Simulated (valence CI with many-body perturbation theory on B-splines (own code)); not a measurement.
## Lr38+: electric-dipole lines

Computed by relativistic CI+MBPT: five valence electrons over a frozen Dirac-Fock core [Kr] 4d10 4f14, a basis of 11 s, 11 p, 10 d, 8 f, 5 g, 2 h functions for each j, with the one-electron correlation potential Σ1, the two-electron term Σ2, the three-electron term Σ3, Breit, model QED; selected CI, second order for the rest, scaled by the run's own slope (own B-spline code, finite nucleus).

No measured spectrum was set against this ion. As an estimate, large intervals hold to a few tenths of a per cent, small ones and those within an open d or f shell to about a per cent. Among the levels kept, up to 250 cm⁻¹ of a level comes from second order outside the variational space, and about a tenth of that is noise between levels of different J, which matters for small intervals. The list stops below the first excitations out of the core.

Lines 1 to 17 of 17 in falling wavelength, among levels below 2250500 cm⁻¹, chosen from the strongest by gf and those to the six lowest levels. Wavelengths and rates use the calculated energies. Electric multipoles are in the length gauge, E1 and E2 with the static RPA response of the core. Weak lines are less certain than strong ones. Lines between different terms over intervals too small for the method are left out, as are lines whose strength nearly cancels. The highest levels of a list are the least certain.

Levels are named by their leading jj configuration (3d3/2^4 stands for four electrons in 3d with j = 3/2), which in mixed levels can hold well under half, so a name can repeat and another be missing.

| λ vac (nm) | Upper | Lower | A (s⁻¹) | S (a.u.) |
| --- | --- | --- | --- | --- |
| 213.6 | (5s^2 5p1/2 5p3/2^2) J=3/2 | (5s^2 5p1/2^2 5d3/2) J=3/2 | 2.22e+02 | 4.28e-06 |
| 127.2 | (5s^2 5p1/2 5p3/2^2) J=5/2 | (5s^2 5p1/2^2 5d3/2) J=3/2 | 5.68e+04 | 3.46e-04 |
| 82.66 | (5s^2 5p1/2 5p3/2^2) J=1/2 | (5s^2 5p1/2^2 5d3/2) J=3/2 | 3.97e+04 | 2.21e-05 |
| 56.81 | (5s^2 5p1/2^2 5d5/2) J=5/2 | (5s^2 5p1/2 5p3/2^2) J=5/2 | 8.10e+05 | 4.40e-04 |
| 48.12 | (5s^2 5p1/2^2 5d5/2) J=5/2 | (5s^2 5p1/2 5p3/2^2) J=3/2 | 6.61e+05 | 2.18e-04 |
| 14.15 | (5s 5p1/2^2 5p3/2^2) J=5/2 | (5s^2 5p1/2 5p3/2^2) J=5/2 | 1.25e+10 | 1.05e-01 |
| 13.54 | (5s 5p1/2^2 5p3/2^2) J=5/2 | (5s^2 5p1/2 5p3/2^2) J=3/2 | 1.72e+10 | 1.26e-01 |
| 13.23 | (5s 5p1/2^2 5p3/2^2) J=1/2 | (5s^2 5p1/2 5p3/2^2) J=1/2 | 3.87e+10 | 8.86e-02 |
| 13.10 | (5s 5p1/2^2 5p3/2^2) J=3/2 | (5s^2 5p1/2 5p3/2^2) J=1/2 | 2.79e+07 | 1.24e-04 |
| 12.41 | (5s 5p1/2^2 5p3/2^2) J=3/2 | (5s^2 5p1/2 5p3/2^2) J=5/2 | 4.60e+10 | 1.74e-01 |
| 12.05 | (5s 5p1/2^2 5p3/2^2) J=1/2 | (5s^2 5p1/2 5p3/2^2) J=3/2 | 1.64e+08 | 2.84e-04 |
| 11.94 | (5s 5p1/2^2 5p3/2^2) J=3/2 | (5s^2 5p1/2 5p3/2^2) J=3/2 | 1.41e+10 | 4.75e-02 |
| 8.874 | (5s^2 5p1/2^2 5d3/2) J=3/2 | (5s^2 5p1/2^2 5p3/2) J=3/2 | 3.79e+10 | 5.23e-02 |
| 7.238 | (5s^2 5p1/2^2 5d5/2) J=5/2 | (5s^2 5p1/2^2 5p3/2) J=3/2 | 4.66e+11 | 5.23e-01 |
| 5.229 | (5s 5p1/2^2 5p3/2^2) J=5/2 | (5s^2 5p1/2^2 5p3/2) J=3/2 | 3.26e+11 | 1.38e-01 |
| 4.991 | (5s 5p1/2^2 5p3/2^2) J=1/2 | (5s^2 5p1/2^2 5p3/2) J=3/2 | 7.27e+11 | 8.92e-02 |
| 4.972 | (5s 5p1/2^2 5p3/2^2) J=3/2 | (5s^2 5p1/2^2 5p3/2) J=3/2 | 1.49e+12 | 3.62e-01 |

Time and hardware: the run behind this needed 1.9 min (wall time) on one thread of Arm Neoverse V2. The host was shared with other jobs.
